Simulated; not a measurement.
All-electron atom: U V in [Rn] 5f1.75 7s0.25 (fractional occupations, a model configuration). Calculated with a radial shooting solver on a logarithmic mesh with Libxc functionals: scalar-relativistic Kohn-Sham, SCAN, spin-unpolarised, spherical densities, finite nucleus; meta-GGA in the generalised Kohn-Sham scheme; Fermi nuclear charge, rms radius 5.8571 fm.

Normalised radial functions P(r) = r R(r), r in bohr:

```
   r/bohr * 5p, o 6s, + 7s (the largest magnitude, 1.33, reaches the edge; | marks zero, & curves that meet)
0.0007463                             *&
 0.001187                             *+o
 0.001888                             *+o
 0.003002                             |&o
 0.004775                             |& o
 0.007595                             |+&
  0.01208                             |&  *
  0.01921                            &|      *
  0.03055                         o + |       *
  0.04898                          o +|   *
   0.0779                      *      |+ o
   0.1239                  *          | +  o
    0.197                        o  + |      *
   0.3134                        o  + |             *
   0.4984             *               |    +     o
   0.7927  *                         &|
    1.261         o          *+       |
    2.005                 o          *|      +
    3.189                           o *             +
    5.112                             &   +
    8.131                             &
```

5p: eigenvalue -251.00 eV, 3 radial nodes at r = 0.0597, 0.171, 0.405 bohr, <r> = 0.750 bohr, 90 % of the charge inside 1.07 bohr. 6s: eigenvalue -86.327 eV, 5 radial nodes at r = 0.0154, 0.0632, 0.163, 0.358, 0.779 bohr, <r> = 1.45 bohr, 90 % of the charge inside 2.04 bohr. 7s: eigenvalue -29.935 eV, 6 radial nodes at r = 0.0154, 0.0632, 0.162, 0.355, 0.752, 1.67 bohr, <r> = 3.05 bohr, 90 % of the charge inside 4.28 bohr.

The calculation behind this took 0.22 s of wall time on one thread of Arm Neoverse N1. The host was shared with other jobs, which can slow a run.
